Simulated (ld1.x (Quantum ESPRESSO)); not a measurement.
**PBEsol TM dataset for hydrogen (H), scalar-relativistic all-electron reference.**

Input for ld1.x (Quantum ESPRESSO) 7.5:

```
&input
   title='H', zed=1., rel=1, dft='PBESOL', iswitch=3,
   config='1s1 2p-2',
   nld=2, rlderiv=1.20, eminld=-2.0, emaxld=5.0, deld=0.02
 /
 &inputp
   pseudotype=2, tm=.true., lloc=-2, rcloc=0.95,
   nlcc=.false.,
   file_pseudopw='H.UPF', file_wfcaegen='ae.wfc', file_wfcncgen='nc.wfc', file_beta='beta', file_chi='chi'
 /
2
1S  1  0   1.00   0.00  1.10  1.10  0.0
2P  2  1  -2.00   0.05  1.05  1.05  0.0
 &test
   configts(1)='1s1'
 /
```

Command:

```bash
ld1.x < H.in > H.out
```

Resulting log (shortened: banner, matrices, multipoles, cross overlaps and the repeated all-electron block are left out):

```
Program LD1 v.7.5
     --------------------------- All-electron run ----------------------------

     H
     scalar relativistic calculation

     atomic number is  1.00
     dft =PBESOL   lsd =0 sic =0 latt =0  beta=0.20 tr2=1.0E-14
     Exchange-correlation= PBESOL
                           (   1   4  10   8   0   0   0)
     mesh = 929 r(mesh) =  99.48432 a.u. xmin = -7.00 dx = 0.01250
     1 Ry =  13.60569312 eV, c = 137.03599908

     n l     nl                  e(Ry)          e(Ha)          e(eV)
     1 0     1S 1( 1.00)        -0.4654        -0.2327        -6.3320

     final scf error:  8.6E-15 reached in  12 iterations

     Etot =      -0.900064 Ry,      -0.450032 Ha,     -12.246000 eV

     Ekin =       0.871458 Ry,       0.435729 Ha,      11.856796 eV
     Encl =      -1.865461 Ry,      -0.932731 Ha,     -25.380892 eV
     Eh   =       0.573310 Ry,       0.286655 Ha,       7.800273 eV
     Exc  =      -0.479371 Ry,      -0.239686 Ha,      -6.522177 eV

     normalization and overlap integrals

     s(1S/1S) =  1.000000  <r> =   1.6518  <r2> =    3.7265  r(max) =   1.0513

     ------------------------ End of All-electron run ------------------------

     --------------------- Generating NC pseudopotential ---------------------

      Generating local potential from pseudized AE potential:
      Matching radius rcloc =   0.9500
      Enforcing V''(0)=0 (lloc=-2)

      Local pseudo, rcloc= 0.951 Estimated cut-off energy=    31.83 Ry

      Wfc   1S  rcut= 1.105  Using Troullier-Martins method

      Wfc   2P  rcut= 1.051  Using Troullier-Martins method

     ------------------- End of pseudopotential generation -------------------

     Computing logarithmic derivative in   1.19874
     Computing logarithmic derivative in   1.19874
     Computing the partial wave expansion
     R is outside the sphere for l=    0 j= 0.00
     R is outside the sphere for l=    1 j= 0.00

     ---------------------- Testing the pseudopotential ----------------------

     H
     scalar relativistic calculation

     atomic number is  1.00   valence charge is  1.00
     dft =PBESOL   lsd =0 sic =0 latt =0  beta=0.20 tr2=1.0E-14
     mesh = 929 r(mesh) =  99.48432 xmin = -7.00 dx = 0.01250

     n l     nl             e AE (Ry)        e PS (Ry)    De AE-PS (Ry)
     1 0     1S   1( 1.00)       -0.46539       -0.46539        0.00000

     eps = 5.4E-16  iter =  4

     Etot =      -0.900064 Ry,      -0.450032 Ha,     -12.246000 eV
     Etotps =    -0.899357 Ry,      -0.449678 Ha,     -12.236373 eV

     Ekin =       0.851526 Ry,       0.425763 Ha,      11.585599 eV
     Encl =      -1.584110 Ry,      -0.792055 Ha,     -21.552921 eV
     Ehrt =       0.572624 Ry,       0.286312 Ha,       7.790948 eV
     Ecxc =      -0.478542 Ry,      -0.239271 Ha,      -6.510901 eV
     Epseu=      -0.260854 Ry,      -0.130427 Ha,      -3.549097 eV

     ---------------------- End of pseudopotential test ----------------------
```

Generation and configuration tests took about 0.19 s on one core of a shared server CPU.
